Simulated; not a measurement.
The numbers below are computed, except where a source is named.
Ionisation ladder of curium, from Cm to Cm5+. Each ion is in the ground configuration listed by NIST, and IE = E(next ion) - E(this ion). Code: a radial shooting solver on a logarithmic mesh with Libxc functionals. Model: scalar-relativistic Kohn-Sham, PBEsol, spin-polarised, spherical densities, finite nucleus; open shells are filled with parallel spins first (spin-orbit coupling, left out, can overturn this in heavy ions); Fermi nuclear charge, rms radius 5.8153 fm.

Cm: configuration [Rn] 5f7 6d1 7s2; IE, Delta-SCF (eV) 5.710; -e(HOMO) (eV) 2.491; HOMO 6d up; <r> HOMO (bohr) 3.04; IE, NIST (eV) 5.992; kind exp.; error (eV) -0.282
Cm+: configuration [Rn] 5f7 7s2; IE, Delta-SCF (eV) 11.832; -e(HOMO) (eV) 10.267; HOMO 7s down; <r> HOMO (bohr) 3.53; IE, NIST (eV) 12.4; kind semi-emp.; error (eV) -0.568
Cm2+: configuration [Rn] 5f8; IE, Delta-SCF (eV) 21.441; -e(HOMO) (eV) 14.877; HOMO 5f down; <r> HOMO (bohr) 1.30; IE, NIST (eV) 20.1; kind semi-emp.; error (eV) +1.341
Cm3+: configuration [Rn] 5f7; IE, Delta-SCF (eV) 39.920; -e(HOMO) (eV) 32.272; HOMO 5f up; <r> HOMO (bohr) 1.19; IE, NIST (eV) 37.7; kind semi-emp.; error (eV) +2.220
Cm4+: configuration [Rn] 5f6; IE, Delta-SCF (eV) 55.959; -e(HOMO) (eV) 47.690; HOMO 5f up; <r> HOMO (bohr) 1.14; IE, NIST (eV) 51; kind theory; error (eV) +4.959
Cm5+: configuration [Rn] 5f5; IE, Delta-SCF (eV) 73.120; -e(HOMO) (eV) 64.315; HOMO 5f up; <r> HOMO (bohr) 1.10; IE, NIST (eV) 69; kind theory; error (eV) +4.020

Reference values: NIST Atomic Spectra Database (exp. = measured, semi-emp. = semi-empirical, theory = theoretical value adopted there). Errors are taken from the NIST values before rounding. The ionisation energy per charge of the ion left behind rises most, in proportion, at Cm3+ ([Rn] 5f7), from 7.147 to 9.980 eV. Against the entries that are not theoretical the mean signed error is +0.8 % and the largest +6.7 %. Open shells are spherical and high-spin; term and fine-structure splittings are not resolved. Spin-orbit splitting is averaged out at the scalar-relativistic level.

Timing: 7 timed runs behind this took 0.46 to 5 s of wall time each (median 0.5 s), on one thread (processor not recorded).
